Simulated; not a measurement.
`C[SiH2][NH][GeH3]` + NH₃ → `[NH2][GeH3]` + `C[SiH2]N`  (ligand exchange at a Ge–N bond)

Gas-phase electronic energies from the program, PBE0-D4/def2-TZVP geometries. CCSD(T)/CBS adds triple-zeta CCSD(T) − MP2 to the extrapolated MP2 energy (def2 sets, frozen cores). This one scheme is used for every species. Functionals use def2-TZVPP. For Ge outer-core shells are correlated without core-valence functions, which leaves a few kJ/mol of doubt a bond. Scalar relativity is left out up to krypton. One conformer a species, not always the lowest.

Problem. Is it downhill or uphill in electronic energy at CCSD(T)/CBS, and by how much? (Best estimate.)

Solution. The calculation gave: Uphill: ΔE = +16.4 kJ/mol.

Problem. What do these levels give: PBE-D4, B97M-V, PBE0-D4, BHLYP-D4, ωB97X-V, PBE, r2SCAN, r2SCANh, r2SCAN0, HF/def2-SVP, SCS-MP2/def2-QZVPP, HF/CBS(def2)? (Best estimate.)

Solution. The calculation gave: PBE-D4 12.7, B97M-V 14.1, PBE0-D4 13.8, BHLYP-D4 16.1, ωB97X-V 13.0, PBE 8.6, r2SCAN 11.4, r2SCANh 11.6, r2SCAN0 11.9, HF/def2-SVP 13.3, SCS-MP2/def2-QZVPP 15.8, HF/CBS(def2) 10.4 kJ/mol.

Largest T1 diagnostic among the species: 0.011.

The D4 term adds +6.5 kJ/mol with B3LYP and +3.8 kJ/mol with PBE0; it sums over pairs of atoms, weighted by their polarisabilities, and B3LYP, whose exchange is more repulsive, gets the larger term. From BLYP to BHLYP (50 % exact exchange), in def2-TZVPP and without D4, ΔE moves by +3.1 kJ/mol. In def2-TZVPP, CCSD(T) changes the Hartree–Fock value by +6.7 kJ/mol (the triples alone add +1.1 kJ/mol) and MP2 changes it by +7.3 kJ/mol.

B3LYP here is the variant with VWN-RPA as its local correlation; programs differ in this.

Wall-clock times of runs on species here (4 to 13 atoms): CCSD(T)/def2-SVP single point (4 runs), 0.51 to 8.5 s each; BHLYP-D4/def2-TZVPP single point (4 runs), 0.97 to 4 s each; PBE0-D4/def2-TZVP relaxation (4 runs), 2.4 to 45 s each; PBE0-D4/def2-TZVP vibrational analysis (4 runs), 7.5 s to 2.9 min each. They ran on 2 to 4 threads of AMD EPYC 7R13 or Arm Neoverse V2 (where recorded). Some hosts were shared, so the times are rough. The program was a development build.
